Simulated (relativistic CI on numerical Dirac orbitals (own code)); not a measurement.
One change at a time: Es52+

Base calculation: Dirac-Coulomb-Breit CI, separate exchange-only KLI orbitals for each configuration, model QED (radiative potential, 1s self-energy scaled to tabulated hydrogen-like ionisation energies), unscaled Slater integrals.

Configurations in the expansion (outside the closed core [Ar] 3d10): 4s²4p⁶4d¹⁰4f, 4s²4p⁶4d⁹4f², 4s²4p⁵4d¹⁰4f², 4s²4p⁶4d¹⁰5s, 4s²4p⁶4d¹⁰5p, 4s4p⁶4d¹⁰4f², 4s²4p⁶4d⁹4f5s, 4s²4p⁶4d¹⁰5d, 4s²4p⁶4d⁹4f5p, 4s²4p⁶4d¹⁰5f, 4s²4p⁶4d¹⁰5g, 4s²4p⁶4d¹⁰6s, 4s²4p⁵4d¹⁰4f5s, 4s²4p⁶4d¹⁰6p, 4s²4p⁶4d⁹4f5f, 4s²4p⁶4d¹⁰6d, 4s²4p⁶4d¹⁰6f, 4s4p⁶4d¹⁰5s², 4s²4p⁶4d¹⁰7s, 4s²4p⁶4d¹⁰7p, 4s4p⁶4d¹⁰4f5p, 4s4p⁶4d¹⁰5p², 4s²4p⁶4d¹⁰8s, 4p⁶4d¹⁰4f³, 4p⁶4d⁹4f⁴, 4p⁵4d¹⁰4f⁴, 4p⁶4d⁹4f³5s. Double excitations out of closed p, d and f shells are left out; levels of such configurations are missing from the list, as are those of other unlisted configurations, and high levels can miss mixing partners. These lack a partner that the ground configuration has and come out too high: 4s²4p⁶4d⁹4f5p, 4s²4p⁵4d¹⁰4f5s, 4s²4p⁶4d⁹4f5f.

The lowest level and the first level of each name with at least 55 % of one term (blank where a level has no safe partner in the second run):

```csv
Level,Base (cm⁻¹),Shift (cm⁻¹)
4s²4p⁶4d¹⁰4f ²F°5/2,0,0
4s²4p⁶4d¹⁰4f ²F°7/2,189445,-189445
4s²4p⁶4d⁹4f² ⁴F3/2,2569518,-90225
4s²4p⁶4d⁹4f² ⁴P1/2,2700831,
4s²4p⁶4d⁹4f² ⁴K15/2,2778624,-236017
4s²4p⁶4d⁹4f² ²L17/2,2828957,
4s²4p⁶4d⁹4f² ²D3/2,2840910,-263829
4s²4p⁶4d⁹4f² ⁴K17/2,2969816,
```

At this charge energies of transitions that change n are usually good to better than 1 %, and those within a shell (Δn = 0) to a few per cent.

(1) One thing was changed in a second run, which moved the levels as shown. Which?
A. non-relativistic limit
B. P86 correlation estimate
C. Breit term removed
D. QED terms removed
E. configuration mixing switched off

Answers

(1) A. Non-relativistic limit. Without relativity the fine structure collapses and s electrons lose their extra binding.

LS names give the leading component of a level, which can be under half, so a name can repeat, a term be missing and a line seem to break the LS rules.

Of two timed runs behind this, the shorter needed 3.2 s of wall time and the longer 4.8 s, on one thread of Intel Xeon Platinum 8259CL (Skylake/Cascade Lake). The hosts were shared with other jobs.
